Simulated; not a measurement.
Results of a calculation; reference values are marked as such.
Ra4+, configuration [Xe] 4f14 5d9.5 6s2 6p4 7s0.5 (fractional occupations, a model configuration).

Level of theory: Dirac Kohn-Sham, LDA (Slater exchange, Perdew-Wang correlation), spin-unpolarised, spherical densities, point nucleus; open shells fill j = l - 1/2 first (a radial shooting solver on a logarithmic mesh with Libxc functionals).

Energy parts (eV):
| part | energy |
|---|---|
| total | -681172.23 |
| kinetic | 816931.00 |
| electron-nucleus | -1739979.49 |
| Hartree | 253500.51 |
| exchange-correlation | -11624.25 |

Orbitals (lengths in bohr, moments of r in powers of bohr; r(90%) holds 90 % of the orbital's charge):
| orbital | occ. | eigenvalue (eV) | r(90%) |
|---|---|---|---|
| 1s1/2 | 2 | -103988.9 | 0.0268 |
| 2s1/2 | 2 | -19127.90 | 0.0953 |
| 2p1/2 | 2 | -18420.50 | 0.0829 |
| 2p3/2 | 4 | -15347.01 | 0.0957 |
| 3s1/2 | 2 | -4776.116 | 0.232 |
| 3p1/2 | 2 | -4455.111 | 0.224 |
| 3p3/2 | 4 | -3755.554 | 0.248 |
| 3d3/2 | 4 | -3238.466 | 0.223 |
| 3d5/2 | 6 | -3093.357 | 0.229 |
| 4s1/2 | 2 | -1203.376 | 0.493 |
| 4p1/2 | 2 | -1060.986 | 0.498 |
| 4p3/2 | 4 | -882.5868 | 0.548 |
| 4d3/2 | 4 | -653.2590 | 0.561 |
| 4d5/2 | 6 | -620.1250 | 0.577 |
| 4f5/2 | 6 | -319.5880 | 0.601 |
| 4f7/2 | 8 | -311.3442 | 0.610 |
| 5s1/2 | 2 | -284.1792 | 1.03 |
| 5p1/2 | 2 | -230.9952 | 1.09 |
| 5p3/2 | 4 | -191.2813 | 1.21 |
| 5d3/2 | 4 | -113.9109 | 1.42 |
| 5d5/2 | 5.5 | -108.1892 | 1.46 |
| 6s1/2 | 2 | -72.9745 | 2.27 |
| 6p1/2 | 2 | -57.6193 | 2.53 |
| 6p3/2 | 2 | -50.4923 | 2.78 |
| 7s1/2 | 0.5 | -28.8292 | 4.56 |

The highest occupied level is 7s1/2 at -28.829 eV. The density falls to 0.001 e/bohr^3 at r = 3.95 bohr. Summed over all electrons, <r^2> = 49.38 bohr^2, which gives a Langevin (diamagnetic) susceptibility term of -39.1 x 10^-6 cm^3/mol.

Timing: the calculation behind this took 0.25 s of wall time on one thread (processor not recorded).
